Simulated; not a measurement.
# Molecular dynamics of ClH₉N₂OSi

input.yaml

```yaml
crystal:
  periodic: [false, false, false]
  atoms:
    - { symbol: Si, position_ang: [-0.564608, 0.183587, -0.905178] }
    - { symbol: Cl, position_ang: [1.192899, -2.567701, -0.294724] }
    - { symbol: H, position_ang: [-0.015255, -0.276559, -2.197084] }
    - { symbol: H, position_ang: [-1.444777, -0.779357, -0.209703] }
    - { symbol: "N", position_ang: [-1.487226, 1.633786, -1.06239] }
    - { symbol: H, position_ang: [0.791305, -0.260488, 1.332406] }
    - { symbol: "N", position_ang: [0.811967, 0.582976, 0.179357] }
    - { symbol: H, position_ang: [1.05534, -1.868184, 1.194225] }
    - { symbol: O, position_ang: [0.886693, -1.124166, 2.027186] }
    - { symbol: H, position_ang: [-1.321008, 2.286898, -1.813745] }
    - { symbol: H, position_ang: [-2.45989, 1.640183, -0.795785] }
    - { symbol: H, position_ang: [1.705314, 0.304034, -0.220474] }
    - { symbol: H, position_ang: [0.843146, 1.57469, 0.397246] }
    - { symbol: H, position_ang: [0.006097, -1.329701, 2.368566] }
basis:
  gaussian: { orbitals: def2-mTZVP }
hamiltonian:
  xc: pbe0
  dispersion: d4
md:
  timestep: 0.5
  n_steps: 200
  ensemble: nve
  temperature: 300.0
  initial_velocities: maxwell_boltzmann
  seed: 3948
```

Launched with:

```bash
$ dft run input.yaml --threads 4 --pin off --max-ram 5120MiB --backend cpu --events-out ev --progress --plain --runs-dir out
```

It starts at the highest image of a converged band. Of that band: The profile has 2 maxima (images 3, 6) with wells between them (image 5): this band takes more than one step, which may be the mechanism or a detour left from its start path. A vibrational analysis at the climbing image gives one clearly imaginary mode, 457i cm⁻¹: a first-order saddle point.

Output, in part (step lines, the closing report, with atoms numbered from 0):

```
md step     0: t =     0.00 fs  T =   300.0 K  F+E_penalty+E_count = -25564.92237873 eV  E_kin = 0.465336 eV  conserved = -25564.45704274 eV  (26 SCF iters)
md step     1: t =     0.50 fs  T =   294.7 K  F+E_penalty+E_count = -25564.91396747 eV  E_kin = 0.457146 eV  conserved = -25564.45682161 eV  (31 SCF iters)
md step     2: t =     1.00 fs  T =   280.6 K  F+E_penalty+E_count = -25564.89156749 eV  E_kin = 0.435205 eV  conserved = -25564.45636266 eV  (32 SCF iters)
md step     3: t =     1.50 fs  T =   261.9 K  F+E_penalty+E_count = -25564.86216774 eV  E_kin = 0.406303 eV  conserved = -25564.45586443 eV  (32 SCF iters)
md step     4: t =     2.00 fs  T =   243.7 K  F+E_penalty+E_count = -25564.83346320 eV  E_kin = 0.377951 eV  conserved = -25564.45551267 eV  (31 SCF iters)
md step     5: t =     2.50 fs  T =   229.2 K  F+E_penalty+E_count = -25564.81093327 eV  E_kin = 0.355518 eV  conserved = -25564.45541513 eV  (32 SCF iters)
md step     6: t =     3.00 fs  T =   219.5 K  F+E_penalty+E_count = -25564.79611617 eV  E_kin = 0.340541 eV  conserved = -25564.45557538 eV  (32 SCF iters)
md step     7: t =     3.50 fs  T =   213.2 K  F+E_penalty+E_count = -25564.78654046 eV  E_kin = 0.330641 eV  conserved = -25564.45589925 eV  (31 SCF iters)
[... lines left out ...]
md step   197: t =    98.50 fs  T =   159.2 K  F+E_penalty+E_count = -25564.70318918 eV  E_kin = 0.246967 eV  conserved = -25564.45622211 eV  (32 SCF iters)
md step   198: t =    99.00 fs  T =   169.4 K  F+E_penalty+E_count = -25564.71913950 eV  E_kin = 0.262698 eV  conserved = -25564.45644126 eV  (31 SCF iters)
md step   199: t =    99.50 fs  T =   175.4 K  F+E_penalty+E_count = -25564.72847909 eV  E_kin = 0.272092 eV  conserved = -25564.45638731 eV  (32 SCF iters)
md step   200: t =   100.00 fs  T =   177.9 K  F+E_penalty+E_count = -25564.73204727 eV  E_kin = 0.275938 eV  conserved = -25564.45610934 eV  (28 SCF iters)
Total energy: -25564.73208234 eV, -939.4865756282 hartree
Atom 0 at    -0.702599     0.504707    -1.113190 Å, force     0.148402     0.981067     1.030414 eV/Å
Atom 1 at     1.380996    -2.974897    -0.216557 Å, force     0.018226    -0.266192    -0.572443 eV/Å
Atom 2 at    -0.057844     0.189556    -2.402533 Å, force     0.082829    -0.171134    -0.150084 eV/Å
Atom 3 at    -1.703486    -0.508124    -0.711356 Å, force     0.210686    -0.306208     0.046541 eV/Å
Atom 4 at    -1.713500     1.919118    -1.115766 Å, force    -0.673571    -0.594861     0.206490 eV/Å
Atom 5 at     0.833072    -0.498380     1.788671 Å, force     0.062395     0.059548    -0.146305 eV/Å
Atom 6 at     0.637700     0.759977     0.063601 Å, force    -1.303431    -0.570189    -0.435872 eV/Å
Atom 7 at     1.383110    -2.319776     0.905944 Å, force    -0.041021     0.352547     0.709321 eV/Å
Atom 8 at     1.091079    -1.239388     2.373665 Å, force     0.678037     0.398784    -0.667278 eV/Å
Atom 9 at    -1.465898     2.788806    -1.522650 Å, force     0.548551     0.720242    -0.365683 eV/Å
Atom 10 at    -2.736441     1.868513    -1.115154 Å, force     0.696172    -0.373784     0.129679 eV/Å
Atom 11 at     1.548650     0.464976    -0.247022 Å, force     0.286330     0.205363    -0.056597 eV/Å
Atom 12 at     0.650776     1.641628     0.561164 Å, force     0.099833    -0.025397    -0.162000 eV/Å
Atom 13 at     0.259777    -1.557933     2.696115 Å, force    -0.813437    -0.409787     0.433818 eV/Å
Dipole moment:    -0.423410     0.782047    -0.007834 e Å
```

The steps, from the saved trajectory:

| time (fs) | T (K) | potential energy less start (eV) | conserved less start (meV/atom) |
| --- | --- | --- | --- |
| 0 | 300 | 0.000 | 0.00 |
| 3 | 220 | 0.126 | 0.10 |
| 6 | 151 | 0.233 | 0.12 |
| 9 | 157 | 0.223 | 0.03 |
| 12 | 137 | 0.254 | 0.10 |
| 15 | 150 | 0.234 | 0.12 |
| 18 | 216 | 0.131 | 0.04 |
| 21 | 226 | 0.116 | 0.07 |
| 24 | 188 | 0.176 | 0.11 |
| 27 | 172 | 0.199 | 0.06 |
| 30 | 182 | 0.183 | 0.07 |
| 33 | 190 | 0.172 | 0.11 |
| 36 | 220 | 0.125 | 0.06 |
| 39 | 248 | 0.082 | 0.06 |
| 42 | 254 | 0.072 | 0.08 |
| 45 | 221 | 0.124 | 0.07 |
| 48 | 191 | 0.170 | 0.08 |
| 51 | 209 | 0.142 | 0.08 |
| 54 | 197 | 0.160 | 0.07 |
| 57 | 193 | 0.167 | 0.08 |
| 60 | 235 | 0.101 | 0.06 |
| 63 | 221 | 0.123 | 0.06 |
| 66 | 196 | 0.162 | 0.08 |
| 69 | 169 | 0.204 | 0.09 |
| 72 | 179 | 0.188 | 0.05 |
| 75 | 160 | 0.219 | 0.09 |
| 78 | 147 | 0.238 | 0.11 |
| 81 | 219 | 0.125 | 0.02 |
| 84 | 180 | 0.188 | 0.11 |
| 87 | 160 | 0.218 | 0.09 |
| 90 | 171 | 0.201 | 0.04 |
| 93 | 155 | 0.226 | 0.09 |
| 96 | 142 | 0.246 | 0.10 |
| 99 | 169 | 0.203 | 0.04 |

All steps were run. The conserved energy stayed within 0.14 meV per atom of its start (net change 0.067 meV per atom), so the integration is sound. A run of 0.1 ps of so small a system gives no equilibrium averages. The orbitals stay closed-shell, which can raise the energy where a bond breaks towards radicals; this wasn't checked here.

Between its relaxed ends the band would form Si1–N7, Cl2–H8, H6–O9 and break Si1–Cl2, H6–N7, H8–O9. These pairs go: Si1–N7 1.80 → 1.80 Å, Cl2–H8 1.65 → 1.30 Å, H6–O9 1.11 → 0.98 Å, Si1–Cl2 3.32 → 4.15 Å, H6–N7 1.43 → 2.14 Å, H8–O9 1.13 → 1.85 Å. In the last frame they stand as after the step (other bonds may differ from the relaxed reactants and products). It ends as ClH + H2O + H6N2Si. Pairs count as bonded within 1.25 times the sum of covalent radii (0.12 Å more for H–H).

Last frame:

```xyz
14
Properties=species:S:1:pos:R:3
Si -0.703 0.505 -1.113
Cl 1.381 -2.975 -0.217
H -0.058 0.190 -2.402
H -1.704 -0.508 -0.711
N -1.714 1.919 -1.116
H 0.833 -0.498 1.789
N 0.638 0.760 0.064
H 1.383 -2.320 0.906
O 1.091 -1.239 2.374
H -1.466 2.789 -1.523
H -2.736 1.869 -1.115
H 1.549 0.465 -0.247
H 0.651 1.642 0.561
H 0.260 -1.558 2.696
```

Run time: 12 min on 4 threads of Arm Neoverse N1, on a shared host, peak memory 0.33 GiB.
